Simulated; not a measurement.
Ga2+, 29 electrons, occupied as [Ar] 3d8 4s1 5s2 (not the ground configuration). Method: scalar-relativistic Kohn-Sham, BLYP, spin-polarised, spherical densities, finite nucleus; open shells are filled with parallel spins first; Fermi nuclear charge, rms radius 3.9973 fm; computed with a radial shooting solver on a logarithmic mesh with Libxc functionals.

Local quantities along the radius. ELF = 1/(1 + alpha^2) is the electron localisation function; alpha = (tau - tau_W)/tau_unif compares the Pauli kinetic energy density with that of the uniform gas (summed over spins). tau is taken from the large components.

r (bohr),ELF,alpha
0.002866,1.000,0.01863
0.00331,1.000,0.01911
0.003823,1.000,0.01976
0.00438,1.000,0.02055
0.005058,1.000,0.02162
0.005842,0.999,0.02299
0.006747,0.999,0.02474
0.007729,0.999,0.02683
0.008927,0.999,0.02967
0.01031,0.999,0.03336
0.01191,0.999,0.03825
0.01364,0.998,0.04441
0.01575,0.997,0.05328
0.01819,0.996,0.06575
0.02101,0.993,0.08375
0.02407,0.988,0.1087
0.0278,0.978,0.1487
0.03211,0.957,0.2115
0.03708,0.911,0.3124
0.04282,0.816,0.4746
0.04906,0.666,0.7083
0.05666,0.478,1.045
0.06543,0.339,1.396
0.07557,0.289,1.570
0.08658,0.322,1.451
0.09999,0.438,1.132
0.1155,0.597,0.8216
0.1334,0.726,0.6145
0.1528,0.791,0.5142
0.1764,0.802,0.4966
0.2038,0.743,0.5877
0.2353,0.574,0.8614
0.2696,0.351,1.360
0.3114,0.222,1.872
0.3596,0.255,1.708
0.4153,0.438,1.133
0.4758,0.635,0.7577
0.5495,0.748,0.5802
0.6346,0.777,0.5358
0.7329,0.747,0.5821
0.8464,0.655,0.7262
0.9697,0.507,0.9866
1.12,0.335,1.410
1.293,0.231,1.823
1.494,0.220,1.885
1.711,0.254,1.713
1.976,0.139,2.485
2.283,0.015,7.994
2.636,0.017,7.518
3.02,0.138,2.500
3.488,0.807,0.4890
4.028,0.987,0.1137
4.652,0.999,0.03302
5.33,1.000,0.01202
6.155,1.000,0.004653
7.108,1.000,0.001987
8.209,1.000,0.0009150
9.405,1.000,0.0004602
10.86,1.000,0.0002290

On this mesh the ELF has minima near r = 0.076, 0.31, 1.5, 2.3 bohr, which separate the shells, and maxima near 0.18 (0.80), 0.63 (0.78), 1.7 (0.25).

The run behind this needed 0.25 s of wall time on one thread of Intel Xeon Platinum 8375C. The host was shared with other jobs, which can slow a run.
